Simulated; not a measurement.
The gradient vanishes at this geometry of C6H6S, reached from a start meant as C6H6S.

```xyz
13

S     -1.6528     1.5259     0.7188
C      1.0886    -0.1512    -0.1080
C      0.2416    -1.1578     0.1801
C     -1.1857    -1.1091    -0.0943
C     -2.0215    -0.0530     0.0353
C      2.3741     0.4716    -0.1834
C      1.3431     1.1516    -0.6730
H      3.4416     0.4329     0.0137
H      0.6595    -2.0881     0.5728
H     -1.6515    -2.0479    -0.4124
H     -3.0706    -0.1426    -0.2504
H     -0.5222     1.1271     1.3577
H      0.9557     2.0408    -1.1567
```
Charge 0, spin multiplicity 1.

### Question
Is this stationary point a minimum or a saddle point for PBE-D3(BJ)/def2-TZVP, restricted? Give the evidence from the Hessian.

### Answer
Minimum. Modes (cm⁻¹): 89, 128, 184, 239, 359, 396 (the lowest ones). The finite-difference Hessian keeps the D3 coordination weights fixed. Another start of this set ends 86.3 kcal/mol lower at this level (the intended structure, SMILES Sc1ccccc1; Cs).
